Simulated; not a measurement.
Exchange energies: the exact (Fock) value of the Kohn-Sham orbitals and density-functional approximations, in hartree. Species: H 1s1; Fr4+ [Hg] 6p3; Lr3+ [Rn] 5f14; Li [He] 2s1; Re+ [Xe] 4f14 5d5 6s1. Method: non-relativistic Kohn-Sham, LDA (Slater exchange, Perdew-Wang correlation), spin-polarised, spherical densities, point nucleus; computed with a radial shooting solver on a logarithmic mesh with Libxc functionals. Every spin shell is full or empty, so the densities are truly spherical. Functionals are evaluated on that one density, not self-consistently.

\begin{tabular}{lrrrrr}
functional & H & Fr4+ & Lr3+ & Li & Re+ \\ \hline
exact & -0.298390 & -393.176 & -519.233 & -1.75072 & -309.755 \\
LDA & -0.25642 & -378.62 & -501.81 & -1.5143 & -297.95 \\
PBEsol & -0.28032 & -386.20 & -510.98 & -1.6540 & -304.37 \\
OPTX & -0.29736 & -400.87 & -530.78 & -1.7517 & -315.73 \\
B86b & -0.29609 & -393.02 & -519.26 & -1.7475 & -310.11 \\
G96 & -0.29799 & -394.89 & -521.87 & -1.7515 & -311.52 \\
EV93 & -0.31084 & -390.96 & -516.41 & -1.8359 & -308.56 \\
SCAN & -0.29895 & -393.23 & -519.27 & -1.7534 & -310.21 \\
MS2 & -0.29914 & -390.42 & -515.82 & -1.7615 & -308.00 \\
Tao-Mo & -0.29915 & -389.78 & -515.08 & -1.7618 & -307.48 \\
\end{tabular}

Cost: 5 timed runs behind this took 0.05 to 0.32 s of wall time each (median 0.28 s), on one thread of Arm Neoverse V2. The hosts were shared with other jobs, which can slow a run.
